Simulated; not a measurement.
Reactions of `CC1N[SiH]1C`.

Calculated with an electronic-structure code (gas phase, PBE0-D4/def2-TZVP geometries, no zero-point term in ΔE). CBS: MP2 limit from def2 TZ/QZ plus the TZ coupled-cluster correction, frozen cores. This one scheme is used for every species. For Ti outer-core shells are correlated without core-valence functions, which leaves a few kJ/mol of doubt a bond. Scalar relativity is left out up to krypton. Each species was taken in one conformer, which may not be the lowest.

Q: Order these by ΔE at CCSD(T)/CBS, lowest first. (Estimate.)
A. `C[C@H]1N[Si@H]1C` + `FC1N[SiH2]1` → `CN1[SiH2]C1F` + `CC1N[SiH2]1`
B. `C[C@H]1N[Si@H]1C` → `C=CN(C)[SiH3]`
C. `C[C@H]1N[Si@H]1C` → `CC(C)=N[SiH3]`
D. `C[C@H]1N[Si@H]1C` + H–F → `C[C@@H]1N[Si@@H]1F` + CH₄
E. `C[C@H]1N[Si@H]1C` → `CCC(=N)[SiH3]`
F. `C[C@H]1N[Si@H]1C` + `[OH][Ti]([F])([SH])[Cl]` → `C[O][Ti]([F])([SH])[Cl]` + `C[SiH]1CN1`
G. `C[C@H]1N[Si@H]1C` → `C/C([SiH3])=C\N`

A: D (-32.5 kcal/mol), C (-8.1 kcal/mol), B (0.0 kcal/mol), G (+2.6 kcal/mol), E (+7.7 kcal/mol), F (+10.7 kcal/mol), A (+17.3 kcal/mol).

Largest T1 diagnostic: 0.025, for `[OH][Ti]([F])([SH])[Cl]`, so its coupled-cluster energy is less sure.

Wall times of runs on species here: PBE0-D4/def2-TZVP vibrational analysis (8 runs), 1.2 s to 4.3 min each. They ran on 2 to 4 threads of various Arm Neoverse and Intel Xeon processors (where recorded). Some shared hosts; development build.
